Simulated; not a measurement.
Mulliken charges of CH5FN2W, SMILES `[CH3][W](=[NH])(=[NH])[F]` from r2SCAN/def2-TZVPP (PBE0-D4/def2-TZVP geometry).

```tsv
atom	x (Å)	y (Å)	z (Å)	charge (e)
C1	-1.383	0.510	-0.215	-0.410
W2	0.673	0.233	0.190	1.049
N3	0.667	-0.938	1.483	-0.458
N4	1.284	-0.439	-1.299	-0.458
F5	1.514	1.844	0.666	-0.348
H6	-1.878	-0.421	-0.493	0.091
H7	-1.873	0.909	0.679	0.088
H8	-1.492	1.218	-1.043	0.088
H9	0.864	-1.825	1.919	0.179
H10	1.707	-1.142	-1.884	0.179
```

**Question.** By hand: the dipole of these point charges (1 e Å = 4.8032 D).

**Answer.** Σ q r = (-0.154, -0.358, -0.099) e Å, of length 0.402 e Å = 1.93 D.

**Question.** How does the dipole of the full density compare? (An estimate is asked.)

**Answer.** The program gave: (-0.139, -0.358, -0.095) e Å, 1.90 D; the point charges give 1.02 times that, at 2° from its direction.

Point charges leave out the atoms' own dipoles, such as those of lone pairs, and Mulliken's split depends on the basis, so the close match here is no proof of good charges.

Wall-clock times of runs on this molecule (10 atoms): PBE0-D4/def2-TZVPP single point, 3.5 s; PBE0-D4/def2-TZVP relaxation, 29 s; PBE0-D4/def2-TZVP vibrational analysis, 2.7 min. They ran on 4 threads of Arm Neoverse V1. The hosts were shared, so the times are rough. The program was a development build.
